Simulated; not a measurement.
Reaction (formal exchange of groups at the Al–C bond): `O=C/C=[CH]/[AlH2]` + `OC(F)F` → `F[CH](F)[AlH2]` + `O=C/C=C\O`

Calculated with an electronic-structure code (gas phase, PBE0-D4/def2-TZVP geometries, no zero-point term in ΔE). CCSD(T)/CBS is the MP2 limit (def2-TZVPP, def2-QZVPP) plus CCSD(T) − MP2 in def2-TZVPP, frozen cores. Double bonds are as drawn, so ΔE can hold a change between cis and trans. Functionals use def2-TZVPP. B3LYP here is the variant with VWN-RPA as its local correlation; programs differ in this. HSE06 is defined as in plane-wave codes. Each species was taken in one conformer, which may not be the lowest. Close contacts that the SMILES don't draw, and that count in the energies: Al···F 1.96 Å in `F[CH](F)[AlH2]`.

`O=C/C=[CH]/[AlH2]`:

Cartesian coordinates in Å:
```
O -1.292 0.667 2.307
C -1.258 -0.322 1.623
C -0.457 -0.447 0.378
C 0.307 0.548 -0.094
Al 1.334 0.322 -1.733
H -1.847 -1.220 1.902
H -0.529 -1.407 -0.133
H 0.293 1.458 0.509
H 2.241 1.486 -2.306
H 1.208 -1.086 -2.453
```

`OC(F)F`:

```xyz
6

O    -0.822   -0.511    0.500
C     0.017    0.220   -0.257
F     0.919   -0.564   -0.896
F     0.747    1.077    0.499
H    -0.305   -1.007    1.147
H    -0.557    0.785   -0.993
```

`F[CH](F)[AlH2]`:

Cartesian coordinates in Å:
```
F -1.781 0.212 -0.889
C -0.541 -0.249 -0.746
F 0.364 1.011 -0.693
Al 0.490 -0.095 0.924
H -0.227 -0.709 -1.685
H -0.201 0.644 2.133
H 1.895 -0.815 0.956
```

`O=C/C=C\O`:

Z-matrix (Å, degrees):
```
C
C 1 1.428
O 1 1.235 2 123.3
H 1 1.103 2 117.8 3 -180.0
C 2 1.361 1 118.6 3 0.0
H 2 1.080 1 120.8 3 -180.0
O 5 1.306 2 123.5 1 -0.0
H 5 1.088 2 122.4 1 180.0
H 7 1.010 5 105.2 2 -0.0
```

| level | ΔE (kJ/mol) | difference from CCSD(T)/CBS |
| --- | --- | --- |
| LDA (SPW92) | -6.7 | -47.7 |
| PBE-D4 | 7.3 | -33.7 |
| revPBE-D4 | 10.3 | -30.7 |
| r2SCAN-D4 | 13.9 | -27.1 |
| B97M-V | 27.5 | -13.5 |
| PBE0-D4 | 29.5 | -11.5 |
| B3LYP-D4 | 25.4 | -15.6 |
| r2SCANh-D4 | 21.6 | -19.4 |
| HSE06-D4 | 29.7 | -11.3 |
| BHLYP-D4 | 47.6 | 6.6 |
| CAM-B3LYP-D4 | 29.6 | -11.4 |
| ωB97X-V | 33.9 | -7.1 |
| ωB97M-V | 33.3 | -7.7 |
| B2PLYP | 32.5 | -8.5 |
| PBE | 7.7 | -33.3 |
| revPBE | 13.8 | -27.2 |
| r2SCAN | 13.8 | -27.2 |
| PBE0 | 29.7 | -11.3 |
| B3LYP | 26.2 | -14.8 |
| r2SCANh | 21.5 | -19.5 |
| r2SCAN0 | 32.1 | -8.9 |
| HSE06 | 29.8 | -11.2 |
| BHLYP | 47.6 | 6.6 |
| CAM-B3LYP | 29.7 | -11.3 |
| LC-ωPBE | 32.3 | -8.7 |
| RPA@PBE/def2-TZVPP | 36.5 | -4.5 |
| HF/def2-SVP | 88.9 | 47.9 |
| MP2/def2-SVP | 51.4 | 10.4 |
| CCSD/def2-SVP | 61.1 | 20.1 |
| CCSD(T)/def2-SVP | 52.9 | 11.9 |
| HF/def2-TZVPP | 84.1 | 43.1 |
| MP2/def2-TZVPP | 45.7 | 4.7 |
| CCSD/def2-TZVPP | 57.4 | 16.4 |
| CCSD(T)/def2-TZVPP | 47.6 | 6.6 |
| HF/def2-QZVPP | 81.5 | 40.5 |
| MP2/def2-QZVPP | 41.0 | 0.0 |
| SCS-MP2/def2-QZVPP | 47.6 | 6.6 |
| HF/CBS(def2) | 81.2 | 40.2 |
| MP2/CBS(def2) | 39.0 | -2.0 |
| CCSD/CBS(def2) | 50.7 | 9.7 |
| CCSD(T)/CBS | 41.0 | 0 |

Largest T1 diagnostic among the species: 0.018.

In def2-TZVPP, CCSD(T) changes the Hartree–Fock value by −36.4 kJ/mol (the triples alone add −9.7 kJ/mol) and MP2 changes it by −38.4 kJ/mol. At CCSD(T), def2-SVP lies +11.9 kJ/mol from the extrapolated value and def2-TZVPP +6.6 kJ/mol.

CCSD(T)/CBS has its own doubt, a few kJ/mol and more with outer-core shells, so smaller differences from it don't rank the levels.

Wall-clock times of runs on species here (6 to 10 atoms): revPBE-D4/def2-TZVPP single point (4 runs), 1.2 to 3.6 s each; PBE0-D4/def2-TZVPP single point (4 runs), 1.4 to 4.2 s each; CCSD(T)/def2-SVP single point (4 runs), 1.4 to 6 s each; B3LYP-D4/def2-TZVPP single point (4 runs), 1.8 to 6 s each; MP2/def2-QZVPP single point (4 runs), 7.5 to 31 s each; PBE0-D4/def2-TZVP vibrational analysis (4 runs), 39 s to 2.8 min each. They ran on 2 threads of AMD EPYC 7B13 (where recorded). Some hosts were shared, so the times are rough. The program was a development build.
